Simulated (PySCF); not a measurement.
**Magnetic susceptibility: SMILES C=C[SiH2][SiH2]C=C, C4H10Si2**

Geometry:
```csv
atom,x (Å),y (Å),z (Å)
C1,3.018,-0.421,0.534
C2,2.449,0.691,0.098
Si3,0.591,0.948,-0.098
Si4,-0.594,-0.930,0.542
C5,-2.448,-0.693,0.301
C6,-3.018,0.409,-0.160
H7,4.088,-0.531,0.630
H8,2.434,-1.284,0.817
H9,3.093,1.521,-0.171
H10,0.378,1.330,-1.506
H11,0.257,2.151,0.685
H12,-0.234,-2.143,-0.215
H13,-0.411,-1.292,1.959
H14,-3.090,-1.527,0.564
H15,-2.435,1.273,-0.440
H16,-4.087,0.508,-0.282
```

Method: GIAO LDA/pcSseg-0 magnetisability, rotational g tensor and spin-rotation constants, non-relativistic, gas phase in PySCF. Geometry: GFN2-xTB.

Task: How diamagnetic is it, and how anisotropic?

Result: Isotropic -1308 × 10⁻³⁰ J/T², or -78.7 × 10⁻⁶ cm³/mol; principal values -1491, -1318, -1113 × 10⁻³⁰ J/T², anisotropy 328 × 10⁻³⁰ J/T² (root of half the summed squared differences of the principal values). The susceptibility is in cgs units.

Task: Split it along the inertial axes a, b, c into diamagnetic and paramagnetic parts about the centre of mass, with the quadrupole moment.

Result: 
```csv
axis,χ (10⁻⁶ cm³/mol),diamagnetic (10⁻⁶ cm³/mol),paramagnetic (10⁻⁶ cm³/mol),summed x² of all electrons (Å²),quadrupole Θ (D Å)
a,-77.8,-370.1,292.3,268.7,+7.32
b,-68.6,-1216.1,1147.5,69.3,+0.43
c,-89.8,-1433.9,1344.1,17.9,-7.75
```
Anisotropies 2χaa − χbb − χcc = +2.8 and 2χbb − χaa − χcc = +30.4 × 10⁻⁶ cm³/mol. Θ is traceless in Buckingham's convention.

Task: And the rotational g tensor?

Result: 
| axis | rotational constant (GHz) | g | nuclear part | electronic part |
| --- | --- | --- | --- | --- |
| a | 5.1617 | -0.0557 | 0.6531 | -0.7088 |
| b | 1.1030 | -0.0146 | 0.5801 | -0.5946 |
| c | 0.9274 | -0.0009 | 0.5847 | -0.5856 |

Asymmetric top; isotopes 12C, 1H, 28Si; no vibrational averaging.

Time and hardware: the PySCF run behind this (16 atoms in its input) took 14 s of wall time on one thread of Arm Neoverse N1, with a peak memory of 0.41 GiB. The host was shared with other jobs.
